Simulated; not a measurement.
Reactions of CH$_{8}$O$_{4}$Si$_{2}$, SMILES `O[SiH2]C[Si](O)(O)O`.

Computed with an electronic-structure code on PBE0-D4/def2-TZVP structures; ΔE is electronic, products minus reactants. CBS: MP2 limit from def2 TZ/QZ plus the TZ coupled-cluster correction, frozen cores. This one scheme is used for every species. Functionals use def2-TZVPP. For Se outer-core shells are correlated without core-valence functions, which leaves a few kJ/mol of doubt a bond. Scalar relativity is left out up to krypton. Each species was taken in one conformer, which may not be the lowest.

| reaction | r2SCAN-D4 (kcal/mol) | ωB97X-V (kcal/mol) |
| --- | --- | --- |
| `O[SiH2]C[Si](O)(O)O` + `O[SiH](F)F` → `O[SiH2]O[SiH](F)F` + `C[Si](O)(O)O` | -24.0 | -24.2 |
| `O[SiH2]C[Si](O)(O)O` + `O[SiH2]F` → `O[Si](O)(O)O[SiH2]F` + `C[SiH2]O` | -24.9 | -24.8 |
| `O[SiH2]C[Si](O)(O)O` + `C=C[SiH2]N` → `C=C[SiH2]N[SiH2]O` + `C[Si](O)(O)O` | -11.8 | -12.1 |
| `O[SiH2]C[Si](O)(O)O` + H₂Se → `O[Si](O)(O)[SeH]` + `C[SiH2]O` | -8.2 | -7.7 |
| `O[SiH2]C[Si](O)(O)O` + `C#C` → `C#C[SiH2]O` + `C[Si](O)(O)O` | -4.3 | -3.7 |
| `O[SiH2]C[Si](O)(O)O` + `O[SiH](Cl)Cl` → `O[SiH2]C[Si](O)(Cl)Cl` + `O[SiH](O)O` | 0.2 | -0.1 |
| `O[SiH2]C[Si](O)(O)O` + `O[SiH2]O` → `O[SiH2]O[Si](O)(O)O` + `C[SiH2]O` | -26.5 | -26.4 |
| `O[SiH2]C[Si](O)(O)O` + `N=C=O` → `O=C=N[SiH2]O` + `C[Si](O)(O)O` | -18.4 | -18.9 |
| `O[SiH2]C[Si](O)(O)O` + HCl → `O[Si](O)(O)Cl` + `C[SiH2]O` | -19.3 | -18.7 |
| `O[SiH2]C[Si](O)(O)O` + H–F → `O[Si](O)(O)F` + `C[SiH2]O` | -31.6 | -31.1 |

Q: Give the CCSD(T)/CBS values in the same order. (An estimate is asked.)

A: The calculation gave: -24.9, -25.4, -12.7, -8.4, -4.1, -0.3, -26.8, -19.3, -18.4, -30.4 kcal/mol.

Largest T1 diagnostic: 0.018, for `N=C=O`.

Wall-clock times of runs on species here (2 to 15 atoms): PBE0-D4/def2-TZVPP single point (24 runs), 0.15 to 20 s each on 2 to 4 threads, plus one NVIDIA H100 GPU for 5 of the runs; PBE0-D4/def2-TZVP vibrational analysis (17 runs), 1.2 s to 5.3 min each on 2 to 4 threads. They ran on various AMD EPYC, Arm Neoverse and Intel Xeon processors (where recorded). Some hosts and some GPUs were shared, so the times are rough. The program was a development build.
